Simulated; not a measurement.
BCl2(NCO) (BCNCl2O). Charge 0, multiplicity 3. Geometry r2SCAN-D4/def2-SVP, that of the neutral singlet; atoms count from 1.

```tsv
atom	x (Å)	y (Å)	z (Å)
B1	-0.190	-0.947	0.260
Cl2	-0.763	-1.297	1.884
Cl3	0.042	-2.267	-0.877
N4	0.079	0.373	-0.126
C5	0.305	1.515	-0.423
O6	0.526	2.624	-0.718
```

At PBE0-D4/def2-TZVP a singlet of charge 0 lies 5.13 eV below the triplet at the same geometry.

(1) Estimate the Mulliken populations from the PBE0/def2-TZVP orbitals of the program.

(2) Where does the spin sit?

(3) And the Mayer bond orders between bonded heavy atoms (over 0.3)?

Answers

(1) 
```json
{"atom": "B1", "charge (e)": "-0.08", "spin (α − β)": "0.59"}
{"atom": "Cl2", "charge (e)": "-0.06", "spin (α − β)": "0.25"}
{"atom": "Cl3", "charge (e)": "-0.07", "spin (α − β)": "0.25"}
{"atom": "N4", "charge (e)": "0.12", "spin (α − β)": "0.33"}
{"atom": "C5", "charge (e)": "0.24", "spin (α − β)": "0.20"}
{"atom": "O6", "charge (e)": "-0.15", "spin (α − β)": "0.37"}
```
Mulliken values and Mayer orders depend strongly on the basis.

(2) Summed by element: B 0.59, Cl 0.51, N 0.33, C 0.20, O 0.37, of 2 unpaired in all. Largest on single atoms: B1 0.59, O6 0.37, N4 0.33.

(3) B1–Cl2 1.14 (1.76 Å); B1–Cl3 1.15 (1.76 Å); B1–N4 1.19 (1.40 Å); N4–C5 1.93 (1.20 Å); C5–O6 1.99 (1.17 Å).
